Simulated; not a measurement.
Consider the substitution at a C–C bond: `CCCCCCCCCCCC` + `C[O][Hf]([OH])([OH])[SeH]` → `C[O][Hf]([OH])([SeH])[O]C` + `CCCCCCCCCCC`.

Computed with an electronic-structure code on PBE0-D4/def2-TZVP structures; ΔE is electronic, products minus reactants. CCSD(T)/CBS is the MP2 limit (def2-TZVPP, def2-QZVPP) plus CCSD(T) − MP2 in def2-TZVPP, frozen cores. Functionals use def2-TZVPP. B3LYP here is the variant with VWN-RPA as its local correlation; programs differ in this. HSE06 is defined as in plane-wave codes. def2 core potentials past Kr. For Hf, Se outer-core shells are correlated without core-valence functions, which leaves a few kJ/mol of doubt a bond. Scalar relativity is left out up to krypton. One conformer a species, not always the lowest.

```
             level  ΔE (kJ/mol)  difference from CCSD(T)/CBS
         revPBE-D4         37.7                         -6.1
           BLYP-D4         32.3                        -11.5
          HSE06-D4         39.4                         -4.4
           ωB97X-V         39.5                         -4.3
           ωB97M-V         42.5                         -1.3
          PBE-QIDH         38.0                         -5.8
              BLYP         17.5                        -26.3
             B3LYP         22.6                        -21.2
           r2SCANh         35.1                         -8.7
           r2SCAN0         36.2                         -7.6
         CAM-B3LYP         28.0                        -15.8
     HF/def2-TZVPP         18.6                        -25.2
SCS-MP2/def2-TZVPP         36.8                         -7.0
     HF/def2-QZVPP         18.3                        -25.5
SCS-MP2/def2-QZVPP         39.2                         -4.6
      HF/CBS(def2)         18.3                        -25.5
       CCSD(T)/CBS         43.8                            0
```

Largest T1 diagnostic among the species: 0.014.

At CCSD(T), def2-SVP lies −13.7 kJ/mol from the extrapolated value and def2-TZVPP −4.4 kJ/mol. From BLYP to BHLYP (50 % exact exchange), in def2-TZVPP and without D4, ΔE moves by +8.7 kJ/mol. Leaving LDA and LC-ωPBE aside and taking each functional with its dispersion term where it has one, the values, not all of them listed here, spread over 12.5 kJ/mol, from B2PLYP to ωB97M-V. LDA lies +14.2 kJ/mol from PBE without D4.

CCSD(T)/CBS has its own doubt, a few kJ/mol and more with outer-core shells, so smaller differences from it don't rank the levels.

Wall times of runs on species here (12 to 38 atoms): revPBE-D4/def2-TZVPP single point (4 runs), 2 to 18 s each on 2 to 11 threads, plus one NVIDIA H100 GPU for 3 of the runs; LC-wPBE/def2-TZVPP single point (4 runs), 3.6 to 29 s each on 2 to 11 threads, plus one NVIDIA H100 GPU for 3 of the runs; MP2/def2-QZVPP single point (4 runs), 7.5 to 29 s each on one NVIDIA H100 GPU, with 2 to 11 threads; CCSD(T)/def2-TZVPP single point (4 runs), 9.5 s to 6.1 min each on one NVIDIA H100 GPU, with 2 to 11 threads. The processor was AMD EPYC 7R13 (where recorded). Some hosts and some GPUs were shared, so the times are rough. The program was a development build.
